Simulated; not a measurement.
Sr2+, configuration [Ar] 3d9.75 4s2 4p6 5p0.25 (fractional occupations, a model configuration). Calculated with a radial shooting solver on a logarithmic mesh with Libxc functionals: scalar-relativistic Kohn-Sham, r2SCAN, spin-polarised, spherical densities, finite nucleus; open shells are filled with parallel spins first (spin-orbit coupling, left out, can overturn this in heavy ions); meta-GGA in the generalised Kohn-Sham scheme; Fermi nuclear charge, rms radius 4.224 fm.

Radial electron density D(r) = 4 pi r^2 rho(r):

| r (bohr) | D(r) (e/bohr) | spin D(r) |
|---|---|---|
| 0.00318 | 4.577 | 0.00000741 |
| 0.003703 | 5.891 | 0.00000960 |
| 0.004276 | 7.437 | 0.0000122 |
| 0.004938 | 9.326 | 0.0000155 |
| 0.005749 | 11.74 | 0.0000199 |
| 0.006639 | 14.47 | 0.0000250 |
| 0.007668 | 17.66 | 0.0000315 |
| 0.008927 | 21.49 | 0.0000403 |
| 0.01031 | 25.53 | 0.0000509 |
| 0.01191 | 29.85 | 0.0000649 |
| 0.01386 | 34.51 | 0.0000850 |
| 0.01601 | 38.76 | 0.000112 |
| 0.01863 | 42.70 | 0.000154 |
| 0.02152 | 45.56 | 0.000214 |
| 0.02485 | 47.24 | 0.000309 |
| 0.02893 | 47.50 | 0.000469 |
| 0.03342 | 46.36 | 0.000717 |
| 0.03859 | 44.22 | 0.00112 |
| 0.04493 | 41.66 | 0.00185 |
| 0.05189 | 39.92 | 0.00302 |
| 0.05992 | 39.84 | 0.00499 |
| 0.06976 | 42.19 | 0.00859 |
| 0.08056 | 46.54 | 0.0145 |
| 0.09379 | 52.12 | 0.0250 |
| 0.1083 | 56.36 | 0.0414 |
| 0.1251 | 57.60 | 0.0670 |
| 0.1456 | 54.49 | 0.108 |
| 0.1682 | 47.97 | 0.162 |
| 0.1942 | 40.34 | 0.234 |
| 0.2261 | 34.48 | 0.324 |
| 0.2611 | 33.19 | 0.412 |
| 0.304 | 36.09 | 0.492 |
| 0.3511 | 39.96 | 0.533 |
| 0.4055 | 41.34 | 0.527 |
| 0.472 | 37.83 | 0.467 |
| 0.5451 | 30.44 | 0.375 |
| 0.6296 | 21.66 | 0.272 |
| 0.7329 | 13.96 | 0.177 |
| 0.8464 | 9.707 | 0.111 |
| 0.9775 | 8.109 | 0.0699 |
| 1.138 | 7.756 | 0.0423 |
| 1.314 | 7.288 | 0.0221 |
| 1.53 | 6.026 | 0.00456 |
| 1.767 | 4.310 | -0.00509 |
| 2.041 | 2.615 | -0.00355 |
| 2.376 | 1.283 | 0.0113 |
| 2.744 | 0.5588 | 0.0347 |
| 3.169 | 0.2338 | 0.0599 |
| 3.689 | 0.1184 | 0.0764 |
| 4.26 | 0.08421 | 0.0759 |
| 4.92 | 0.06188 | 0.0607 |
| 5.727 | 0.03727 | 0.0372 |
| 6.615 | 0.01791 | 0.0179 |
| 7.7 | 0.006066 | 0.00607 |
| 8.893 | 0.001568 | 0.00157 |
| 10.27 | 0.0002847 | 0.000285 |

D(r) has 3 maxima, at r = 0.0276, 0.122, 0.396 bohr, and minima at 0.0562, 0.253 bohr, inside which lie 2.05, 11.03 electrons.

The run behind this needed 0.14 s of wall time on one thread (processor not recorded).
